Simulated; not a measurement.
Molecular dynamics of LiH12ClO6

Input file:

```yaml
crystal:
  lattice:
    - [6.269221, 0.0, 0.0]
    - [0.0, 6.269221, 0.0]
    - [0.0, 0.0, 6.269221]
  atoms:
    - { symbol: O, position: [0.59900514, 0.4424553, 0.22950713] }
    - { symbol: H, position: [0.46750223, 0.51684489, 0.27168715] }
    - { symbol: H, position: [0.7015444, 0.55117478, 0.18379661] }
    - { symbol: O, position: [0.61452059, 0.83249802, 0.61026721] }
    - { symbol: H, position: [0.55186712, 0.88218088, 0.47634763] }
    - { symbol: H, position: [0.65919262, 0.68725273, 0.5834313] }
    - { symbol: O, position: [0.2205678, 0.59801173, 0.37013201] }
    - { symbol: H, position: [0.11397352, 0.63766694, 0.26278531] }
    - { symbol: H, position: [0.15162344, 0.49459797, 0.46108355] }
    - { symbol: O, position: [0.59941743, 0.24479753, 0.83146592] }
    - { symbol: H, position: [0.59838336, 0.33383547, 0.9589642] }
    - { symbol: H, position: [0.73365726, 0.27755697, 0.76022747] }
    - { symbol: O, position: [0.02158383, 0.27520203, 0.67482616] }
    - { symbol: H, position: [0.08489759, 0.34082783, 0.79975319] }
    - { symbol: H, position: [0.04412377, 0.1226822, 0.69475107] }
    - { symbol: O, position: [0.46360467, -0.00435128, 0.20381703] }
    - { symbol: H, position: [0.49713734, 0.14530381, 0.22936944] }
    - { symbol: H, position: [0.30903104, -0.01718112, 0.2215325] }
    - { symbol: Li, position: [0.61220125, 0.9454136, 0.90056679] }
    - { symbol: Cl, position: [0.928907, 0.75797811, 0.01009591] }
basis:
  ecutwfc: 500.0
kpoints:
  mp_grid: { grid: [1, 1, 1] }
hamiltonian:
  xc: r2scan
  dispersion: d3bj
scf:
  occupations: { method: fermi_dirac, width: 0.05 }
  lower_state_search: "off"
md:
  timestep: 0.5
  n_steps: 40
  ensemble: nvt_langevin
  temperature: 500.0
  initial_velocities: maxwell_boltzmann
  seed: 366264
  friction: 0.02
  masses: [{ species: H, mass: 2.014 }]
```

Command:

```bash
$ dft run input.yaml --threads 1 --pin off --max-ram 3072MiB --backend cpu --events-out ev --progress --plain --runs-dir out
```

It starts from a partly relaxed structure (largest force component 0.70 eV/Å).

Output, in part (step lines):

```
md step     0: t =     0.00 fs  T =   475.0 K  F+E_penalty+E_count = -4897.88718975 eV  E_kin = 1.227970 eV  (9 SCF iters)
md step     1: t =     0.50 fs  T =   451.6 K  F+E_penalty+E_count = -4897.87015878 eV  E_kin = 1.167530 eV  (7 SCF iters)
md step     2: t =     1.00 fs  T =   449.3 K  F+E_penalty+E_count = -4897.83021353 eV  E_kin = 1.161446 eV  (7 SCF iters)
md step     3: t =     1.50 fs  T =   431.4 K  F+E_penalty+E_count = -4897.77297391 eV  E_kin = 1.115352 eV  (8 SCF iters)
md step     4: t =     2.00 fs  T =   415.6 K  F+E_penalty+E_count = -4897.71018173 eV  E_kin = 1.074290 eV  (8 SCF iters)
md step     5: t =     2.50 fs  T =   393.0 K  F+E_penalty+E_count = -4897.65459931 eV  E_kin = 1.015908 eV  (5 SCF iters)
md step     6: t =     3.00 fs  T =   366.9 K  F+E_penalty+E_count = -4897.61163558 eV  E_kin = 0.948455 eV  (5 SCF iters)
md step     7: t =     3.50 fs  T =   344.3 K  F+E_penalty+E_count = -4897.58222456 eV  E_kin = 0.889997 eV  (5 SCF iters)
md step     8: t =     4.00 fs  T =   360.9 K  F+E_penalty+E_count = -4897.56753125 eV  E_kin = 0.933046 eV  (5 SCF iters)
md step     9: t =     4.50 fs  T =   337.8 K  F+E_penalty+E_count = -4897.56332570 eV  E_kin = 0.873241 eV  (5 SCF iters)
md step    10: t =     5.00 fs  T =   347.5 K  F+E_penalty+E_count = -4897.56332449 eV  E_kin = 0.898471 eV  (7 SCF iters)
md step    11: t =     5.50 fs  T =   345.6 K  F+E_penalty+E_count = -4897.55960515 eV  E_kin = 0.893440 eV  (5 SCF iters)
md step    12: t =     6.00 fs  T =   338.3 K  F+E_penalty+E_count = -4897.54663520 eV  E_kin = 0.874498 eV  (5 SCF iters)
md step    13: t =     6.50 fs  T =   340.1 K  F+E_penalty+E_count = -4897.52674813 eV  E_kin = 0.879266 eV  (6 SCF iters)
md step    14: t =     7.00 fs  T =   322.9 K  F+E_penalty+E_count = -4897.50107531 eV  E_kin = 0.834746 eV  (5 SCF iters)
md step    15: t =     7.50 fs  T =   296.1 K  F+E_penalty+E_count = -4897.47060872 eV  E_kin = 0.765425 eV  (5 SCF iters)
md step    16: t =     8.00 fs  T =   288.7 K  F+E_penalty+E_count = -4897.43249411 eV  E_kin = 0.746224 eV  (5 SCF iters)
md step    17: t =     8.50 fs  T =   303.4 K  F+E_penalty+E_count = -4897.39221610 eV  E_kin = 0.784453 eV  (6 SCF iters)
md step    18: t =     9.00 fs  T =   309.3 K  F+E_penalty+E_count = -4897.36387778 eV  E_kin = 0.799681 eV  (5 SCF iters)
md step    19: t =     9.50 fs  T =   311.5 K  F+E_penalty+E_count = -4897.35514201 eV  E_kin = 0.805360 eV  (6 SCF iters)
md step    20: t =    10.00 fs  T =   328.1 K  F+E_penalty+E_count = -4897.36413258 eV  E_kin = 0.848235 eV  (8 SCF iters)
md step    21: t =    10.50 fs  T =   344.2 K  F+E_penalty+E_count = -4897.38807486 eV  E_kin = 0.889705 eV  (6 SCF iters)
md step    22: t =    11.00 fs  T =   346.4 K  F+E_penalty+E_count = -4897.42126600 eV  E_kin = 0.895578 eV  (5 SCF iters)
md step    23: t =    11.50 fs  T =   335.3 K  F+E_penalty+E_count = -4897.45530676 eV  E_kin = 0.866937 eV  (5 SCF iters)
md step    24: t =    12.00 fs  T =   334.2 K  F+E_penalty+E_count = -4897.48332873 eV  E_kin = 0.863890 eV  (5 SCF iters)
md step    25: t =    12.50 fs  T =   315.8 K  F+E_penalty+E_count = -4897.49796146 eV  E_kin = 0.816322 eV  (5 SCF iters)
md step    26: t =    13.00 fs  T =   320.7 K  F+E_penalty+E_count = -4897.49358037 eV  E_kin = 0.828973 eV  (5 SCF iters)
md step    27: t =    13.50 fs  T =   317.7 K  F+E_penalty+E_count = -4897.46566931 eV  E_kin = 0.821245 eV  (5 SCF iters)
md step    28: t =    14.00 fs  T =   306.5 K  F+E_penalty+E_count = -4897.41937059 eV  E_kin = 0.792423 eV  (5 SCF iters)
md step    29: t =    14.50 fs  T =   307.3 K  F+E_penalty+E_count = -4897.36695426 eV  E_kin = 0.794312 eV  (5 SCF iters)
md step    30: t =    15.00 fs  T =   295.5 K  F+E_penalty+E_count = -4897.31706007 eV  E_kin = 0.764025 eV  (8 SCF iters)
md step    31: t =    15.50 fs  T =   285.4 K  F+E_penalty+E_count = -4897.27686498 eV  E_kin = 0.737723 eV  (5 SCF iters)
md step    32: t =    16.00 fs  T =   302.4 K  F+E_penalty+E_count = -4897.24703292 eV  E_kin = 0.781844 eV  (6 SCF iters)
md step    33: t =    16.50 fs  T =   317.5 K  F+E_penalty+E_count = -4897.22798193 eV  E_kin = 0.820805 eV  (6 SCF iters)
md step    34: t =    17.00 fs  T =   306.7 K  F+E_penalty+E_count = -4897.22020470 eV  E_kin = 0.792798 eV  (5 SCF iters)
md step    35: t =    17.50 fs  T =   295.3 K  F+E_penalty+E_count = -4897.22150438 eV  E_kin = 0.763488 eV  (5 SCF iters)
md step    36: t =    18.00 fs  T =   320.1 K  F+E_penalty+E_count = -4897.22896613 eV  E_kin = 0.827591 eV  (5 SCF iters)
md step    37: t =    18.50 fs  T =   312.5 K  F+E_penalty+E_count = -4897.24299886 eV  E_kin = 0.807901 eV  (5 SCF iters)
md step    38: t =    19.00 fs  T =   309.2 K  F+E_penalty+E_count = -4897.26042889 eV  E_kin = 0.799453 eV  (5 SCF iters)
md step    39: t =    19.50 fs  T =   325.0 K  F+E_penalty+E_count = -4897.26637090 eV  E_kin = 0.840173 eV  (6 SCF iters)
md step    40: t =    20.00 fs  T =   318.3 K  F+E_penalty+E_count = -4897.25308370 eV  E_kin = 0.822793 eV  (7 SCF iters)
```

All steps were run. The mean temperature of the second half is 37 % below the set value. A run of 0.02 ps of so small a system gives no equilibrium averages. Limits of this set-up: coarse k mesh.

Mean squared displacements from the first frame to the last, about the centre of mass: O 0.02 Å², H 0.06 Å², Li 0.03 Å², Cl 0.00 Å².

Last frame:

```xyz
20
Lattice="6.2692 0.0000 0.0000 0.0000 6.2692 0.0000 0.0000 0.0000 6.2692" Properties=species:S:1:pos:R:3
O 3.745 2.726 1.450
H 2.904 3.335 1.482
H 4.452 3.399 1.317
O 3.846 5.333 3.958
H 3.467 5.702 3.163
H 4.221 4.478 3.774
O 1.363 3.824 2.316
H 0.698 4.167 1.693
H 0.718 3.210 2.750
O 3.870 1.518 5.176
H 3.964 2.092 5.958
H 4.688 1.641 4.627
O -0.012 1.644 4.053
H 0.467 1.948 4.804
H 0.158 0.706 3.987
O 2.941 0.017 1.281
H 3.386 0.787 1.575
H 1.997 0.047 1.425
Li 3.955 6.043 5.701
Cl 5.815 4.730 0.089
```

Time of the run: 12 min on 1 thread of Arm Neoverse V1 (shared host), peak memory 0.81 GiB.
